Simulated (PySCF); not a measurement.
Br$_{2}$Hg, singlet, geometry from GFN2-xTB (such geometries of metal compounds can be far from the true shape) (core potentials on Hg).

Here is a job for PySCF.
```python
from pyscf import gto, scf, dft

mol = gto.M(
    atom='''
Hg    0.00000000    0.00000000    0.00000000
Br    0.00000000    0.00000000    2.42323644
Br   -0.00000000   -0.00000000   -2.42323644
''',
    basis='def2-svpd',
    ecp={'Hg': 'def2-svpd'},
    verbose=4,
    max_memory=1800,
)

mf = dft.RKS(mol)
mf.xc = 'pbe'
mf = mf.density_fit(auxbasis='def2-universal-jkfit')
mf.kernel()
```

Problem. Give the HOMO-LUMO gap at the level DF-PBE/def2-SVPD (PySCF).

Solution. 3.53 eV

Problem. Estimate the number of basis functions that DF-PBE/def2-SVPD returns for this input.

Solution. 117

Problem. What is the computed Mulliken (on the basis functions themselves) charges in atom order (DF-PBE/def2-SVPD)?

Solution. Hg1 0.64, Br2 -0.32, Br3 -0.32

Problem. What is the computed HOMO energy (DF-PBE/def2-SVPD)?

Solution. -7.20 eV
